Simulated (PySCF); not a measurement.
C2H7Si, doublet, at a GFN2-xTB geometry; B3LYP/3-21G (PySCF).

A correct input:

Here is a job for PySCF.
```python
from pyscf import gto, scf, dft

mol = gto.Mole()
mol.atom = '''
    C    -1.561851    0.494542    0.032452
    Si   -0.000348   -0.582102    0.136776
    C     1.568961    0.455053   -0.127646
    H    -1.642629    0.962311   -0.948089
    H    -2.459033   -0.096468    0.189415
    H    -1.554842    1.288253    0.774352
    H    -0.062279   -1.713336   -0.795304
    H     1.561054    0.921903   -1.111913
    H     2.462319   -0.158542   -0.062244
    H     1.657624    1.247734    0.610079
'''
mol.basis = '3-21g'
mol.charge = 0
mol.spin = 1
mol.verbose = 4
mol.build()

mf = dft.UKS(mol)
mf.xc = 'b3lyp'
mf.kernel()
mf.analyze()
```

It converges to -367.93622 Eh.

Edit:
```diff
 mol.atom = '''
-    C    -1.561851    0.494542    0.032452
-    Si   -0.000348   -0.582102    0.136776
-    C     1.568961    0.455053   -0.127646
-    H    -1.642629    0.962311   -0.948089
-    H    -2.459033   -0.096468    0.189415
-    H    -1.554842    1.288253    0.774352
-    H    -0.062279   -1.713336   -0.795304
-    H     1.561054    0.921903   -1.111913
-    H     2.462319   -0.158542   -0.062244
-    H     1.657624    1.247734    0.610079
+C    -1.56185121    0.49454230    0.03245206
+Si   -0.00034788   -0.58210181    0.13677635
+C     1.56896069    0.45505303   -0.12764603
+H    -1.64262882    0.96231092   -0.94808898
+H    -2.45903288   -0.09646820    0.18941523
+Hh    -1.55484237    1.28825268    0.77435229
+H    -0.06227941   -1.71333633   -0.79530449
+H     1.56105374    0.92190253   -1.11191340
+H     2.46231945   -0.15854174   -0.06224444
+H     1.65762369    1.24773351    0.61007872
 '''
```

Q: What happens when this is run?

A: The element symbol of atom 6 was typed as Hh. The program stops before any SCF cycle: `RuntimeError: Unsupported atom symbol HH`.

Edit:
```diff
 mol.charge = 0
-mol.spin = 1
+mol.spin = 3
 mol.build()
```

Q: What happens when this is run?

A: The spin was typed as 3, another state of the same parity. The run ends without an error, but with the wrong result: -367.61076 Eh against -367.93622 Eh for the correct input (204.2 kcal/mol). Signs: electrons (alpha, beta) 18, 15 in place of 17, 16; <S^2> 3.76 in place of 0.75.

Edit:
```diff
 mol.atom = '''
-    C    -1.561851    0.494542    0.032452
-    Si   -0.000348   -0.582102    0.136776
-    C     1.568961    0.455053   -0.127646
-    H    -1.642629    0.962311   -0.948089
-    H    -2.459033   -0.096468    0.189415
-    H    -1.554842    1.288253    0.774352
-    H    -0.062279   -1.713336   -0.795304
-    H     1.561054    0.921903   -1.111913
-    H     2.462319   -0.158542   -0.062244
-    H     1.657624    1.247734    0.610079
+C    -1.56185121    0.49454230    0.03245206
+Si   -0.00034788   -0.58210181    0.13677635
+C     1.56896069    0.45505303   -0.12764603
+H    -1.64262882    0.96231092   -0.94808898
+H    -2.45903288   -0.09646820    0.18941523
+H    -1.55484237    1.28825268
+H    -0.06227941   -1.71333633   -0.79530449
+H     1.56105374    0.92190253   -1.11191340
+H     2.46231945   -0.15854174   -0.06224444
+H     1.65762369    1.24773351    0.61007872
 '''
```

Q: Predict the outcome of the edited job.

A: The z coordinate of atom 6 was lost. The program stops before any SCF cycle: `ValueError: Coordinates error in H    -1.55484237    1.28825268`.

Edit:
```diff
 mf.xc = 'b3lyp'
+mf.max_cycles = 200
+mf.conv_tol = 1e-2
 mf.kernel()
```

Q: Predict the outcome of the edited job.

A: mf.max_cycles is no attribute (max_cycle is), and conv_tol is loose. The program accepts it and gives the same energy as the correct input, -367.93622 Eh, so here the slip does no harm to the energy. The density is less well converged: the SCF stops after 4 cycles in place of 9, and the y component of the dipole is 0.697 D in place of 0.713 D.
